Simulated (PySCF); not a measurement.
The third ionisation energy along the halogens

Calculated with PySCF 2.14 from differences of total energies of unrestricted determinants, without spin-orbit coupling. Values in eV. The last column holds reference values (NIST; (s) semi-empirical, (t) theoretical, else measured). Unmarked ones compare directly (S terms, centres of terms, or small fine structure); those marked * lie between the lowest fine-structure levels and include a spin-orbit shift.

```json
{"element": "F (aug-cc-pVDZ, non-relativistic)", "configurations": "[He] 2s2 2p3 → [He] 2s2 2p2", "UHF": "62.231", "LDA": "63.205", "PBE": "62.925", "PBE0": "62.975", "MP2 (valence)": "62.554", "CCSD (valence)": "62.317", "reference": "62.708 (s) *"}
{"element": "Cl (aug-cc-pV(D+d)Z, non-relativistic)", "configurations": "[Ne] 3s2 3p3 → [Ne] 3s2 3p2", "UHF": "38.960", "LDA": "39.687", "PBE": "39.606", "PBE0": "39.678", "MP2 (valence)": "39.424", "CCSD (valence)": "39.340", "reference": "39.8 ± 0.11 (s) *"}
{"element": "Br (aug-cc-pVDZ-PP with ECP10MDF, ECP)", "configurations": "[Ar] 3d10 4s2 4p3 → [Ar] 3d10 4s2 4p2", "UHF": "34.625", "LDA": "35.187", "PBE": "35.028", "PBE0": "35.155", "MP2 (valence)": "34.984", "CCSD (valence)": "34.935", "reference": "34.871 ± 0.019 *"}
{"element": "I (aug-cc-pVDZ-PP with ECP28MDF, ECP)", "configurations": "[Kr] 4d10 5s2 5p3 → [Kr] 4d10 5s2 5p2", "UHF": "29.823", "LDA": "30.464", "PBE": "30.275", "PBE0": "30.382", "MP2 (valence)": "30.114", "CCSD (valence)": "30.078", "reference": "29.57 ± 0.025 *"}
{"element": "At (aug-cc-pVDZ-PP with ECP60MDF, ECP)", "configurations": "[Xe] 4f14 5d10 6s2 6p3 → [Xe] 4f14 5d10 6s2 6p2", "UHF": "28.206", "LDA": "28.833", "PBE": "28.619", "PBE0": "28.728", "MP2 (valence)": "28.441", "CCSD (valence)": "28.433", "reference": "26.58 ± 0.05 (s) *"}
```

For At a determinant mixes LS terms or the coupling is close to jj, so these rows are model values.

"Valence" correlates the outer s and p shells and, in groups 3 to 12 and the f block, the outer d or f shell, open or full, or the next shell where the ion has no valence electron left; the wider scheme adds the next inner shell.
